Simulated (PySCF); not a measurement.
## Nuclear quadrupole coupling in thionyl aniline

Thionyl aniline, C₆H₅NOS.
Structure used (PBE0-D3(BJ)/def2-TZVP), in Å, numbered top down from 1:
```
atom  x, y, z in Å
O1     3.3336   -1.5394    0.3409
S2     3.3913   -0.0882    0.2161
N3     2.1245    0.7222    0.0662
C4     0.7829    0.3740    0.0150
C5    -0.1219    1.4247   -0.1636
C6    -1.4789    1.1740   -0.2266
C7    -1.9500   -0.1274   -0.1100
C8    -1.0566   -1.1751    0.0688
C9     0.3049   -0.9379    0.1319
H10    0.2706    2.4303   -0.2507
H11   -2.1731    1.9941   -0.3662
H12   -3.0144   -0.3254   -0.1584
H13   -1.4244   -2.1904    0.1600
H14    1.0036   -1.7510    0.2695
```

Field gradients from the PBE0/pcSseg-2 density (PySCF, non-relativistic), principal values in atomic units, ordered |Vxx| ≤ |Vyy| ≤ |Vzz|:

```
atom     Vxx     Vyy      Vzz
  O1  0.3698  0.8070  -1.1767
  S2  0.6643  0.8870  -1.5513
  N3  0.3677  0.4908  -0.8585
```

Task: Find the asymmetry η = (Vxx − Vyy)/Vzz and the couplings χ = eQV/h (234.96 MHz × Q in barn × V in au), with Q(17O) = −0.0256 b, Q(33S) = −0.0678 b, Q(14N) = 0.02044 b.

Result: 
| atom | environment | nucleus | η | χzz (MHz) | χxx (MHz) | χyy (MHz) |
| --- | --- | --- | --- | --- | --- | --- |
| O1 | oxygen bonded to S | 17O | 0.37 | 7.08 | -2.22 | -4.85 |
| S2 | sulfur bonded to N and O | 33S | 0.14 | 24.71 | -10.58 | -14.13 |
| N3 | nitrogen bonded to C and S | 14N | 0.14 | -4.123 | 1.766 | 2.357 |

Task: What is Vzz at O1 in SI units (1 au = 9.71736 × 10²¹ V/m²)?

Result: -1.1767 au = -11.435 × 10²¹ V/m².

Task: And the gradient at the other heavy atoms, for which no coupling is worked out here?

Result: 
| atom | environment | Vzz (au) | η |
| --- | --- | --- | --- |
| C4 | aromatic carbon bearing nitrogen | -0.320 | 0.25 |
| C5 | aromatic CH carbon | 0.362 | 0.23 |
| C6 | aromatic CH carbon | 0.347 | 0.17 |
| C7 | aromatic CH carbon | 0.373 | 0.17 |
| C8 | aromatic CH carbon | 0.352 | 0.16 |
| C9 | aromatic CH carbon | 0.369 | 0.19 |

Task: What couplings would deuterons (Q(2H) = 0.00286 b) have in place of the hydrogens, at this geometry?

Result: 
| atom | bonded to | bond length (Å) | Vzz (au) | η | χzz (kHz) |
| --- | --- | --- | --- | --- | --- |
| H10 | C5 | 1.083 | 0.2938 | 0.05 | 197 |
| H11 | C6 | 1.084 | 0.2950 | 0.06 | 198 |
| H12 | C7 | 1.084 | 0.2946 | 0.06 | 198 |
| H13 | C8 | 1.084 | 0.2944 | 0.06 | 198 |
| H14 | C9 | 1.081 | 0.2868 | 0.07 | 193 |

Geometry: PBE0-D3(BJ)/def2-TZVP, one conformer, isolated molecule.

The run behind these numbers computed NMR shieldings as well. Hardware: Intel Xeon Platinum 8488C, 2 threads, no GPU (shared host). Cost: 63 s wall, 2.4 min CPU, 2.7 GiB resident at most.
